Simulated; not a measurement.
Consider the formal exchange of groups at a Y–F bond: `[NH2][Y]([F])[Cl]` + `COC(OC)OC` → `C[O][Y]([NH2])[Cl]` + `COC(F)OC`.

Isolated molecules relaxed with PBE0-D4/def2-TZVP; ΔE leaves out vibrations. CBS: MP2 limit from def2 TZ/QZ plus the TZ coupled-cluster correction, frozen cores. DFT in def2-TZVPP. B3LYP here is the variant with VWN-RPA as its local correlation; programs differ in this. def2 core potentials past Kr. For Y outer-core shells are correlated without core-valence functions, which leaves a few kJ/mol of doubt a bond. Each species was taken in one conformer, which may not be the lowest.

| level | ΔE (kJ/mol) |
| --- | --- |
| PBE-D4 | 59.5 |
| B3LYP-D4 | 58.9 |
| CCSD(T)/def2-TZVPP | 55.4 |
| MP2/CBS(def2) | 63.1 |

What does CCSD(T)/CBS give? (Estimate.)

Computed: +61.4 kJ/mol. The listed levels differ from it by -1.9, -2.5, -6.0, 1.7 kJ/mol.

Largest T1 diagnostic among the species: 0.013.

In def2-TZVPP, CCSD(T) changes the Hartree–Fock value by +6.8 kJ/mol (the triples alone add +1.1 kJ/mol) and MP2 changes it by +8.4 kJ/mol. The D4 term adds +6.9 kJ/mol with B3LYP and +3.9 kJ/mol with PBE0; it sums over pairs of atoms, weighted by their polarisabilities, and B3LYP, whose exchange is more repulsive, gets the larger term.

CCSD(T)/CBS has its own doubt, a few kJ/mol and more with outer-core shells, so smaller differences from it don't rank the levels.

Wall times of runs on species here (6 to 17 atoms): PBE0-D4/def2-TZVPP single point (4 runs), 3.4 to 19 s each on 2 to 4 threads, plus one NVIDIA H100 GPU for 2 of the runs; PBE0-D4/def2-TZVP vibrational analysis (2 runs), 70 s to 9.1 min each on 2 to 4 threads. The processor was AMD EPYC 7R13 (where recorded). Some hosts and some GPUs were shared, and the program was a development build.
